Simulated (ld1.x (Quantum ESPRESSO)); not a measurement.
**iron: RRKJ pseudisation with PBEsol, non-relativistic reference atom.**

| Property | Result |
| --- | --- |
| Element | iron (Fe) |
| Generator | ld1.x (Quantum ESPRESSO) 7.5 |
| Type | norm-conserving RRKJ (Kleinman–Bylander form) |
| Functional | PBEsol |
| Relativity | non-relativistic |
| Frozen core | [Ne] |
| Valence charge | 16 |
| Reference configuration | 3s2 3p6 3d7 4s1 4p0 |
| Partial waves | 3s (bound): rc 1.15 bohr; 3d (bound): rc 1.10 bohr; 3p (bound): rc 1.15 bohr |
| Local potential | the p channel |
| Core correction | a·sin(br)/r model core, default radius (core density twice the valence density) |

Occupied shells without a wave of their own: 4s. They enter only through the test configuration that unscreens the potential, and ld1.x also counts them in the model core charge.

All-electron outer shells of the reference configuration (PBEsol, non-relativistic, ld1.x):

| shell | level (eV) | outermost node (bohr) | outermost maximum (bohr) |
| --- | --- | --- | --- |
| 2s | -800.18 | 0.08 | 0.22 |
| 2p | -690.13 | – | 0.18 |
| 3s | -87.02 | 0.33 | 0.71 |
| 3p | -54.96 | 0.30 | 0.72 |
| 4s | -4.14 | 1.03 | 2.56 |
| 3d | -3.95 | – | 0.72 |
| 4p | -0.82 | 1.13 | 3.73 |

Results:

```
Cutoffs needed           : 140 Ry and 200 Ry (the cutoffs (Ry, on a coarse ladder) from which the occupation-weighted sum of valence levels, in a spherical-Bessel basis at the reference potential, stays within 10 and 1 mRy of its value at 400 Ry)
Ghost test               : no extra level below or beside the all-electron valence levels (s, d, p, f tested) (spherical-Bessel basis up to 400 Ry, 20 bohr box)
Largest excitation error : -1212 meV (all-electron minus pseudo) for 3s2 3p6 3d4 4s0 4p0, out of 7 test configurations
```

ld1.x takes every shell without a wave as core, so the model core holds the 4s electrons as well and exchange and correlation see them twice. This cancels in the reference configuration, but the file is broken for other ones, and its errors say nothing about a proper core correction.

Generation and tests took about 1.2 s on one core of a shared server CPU.
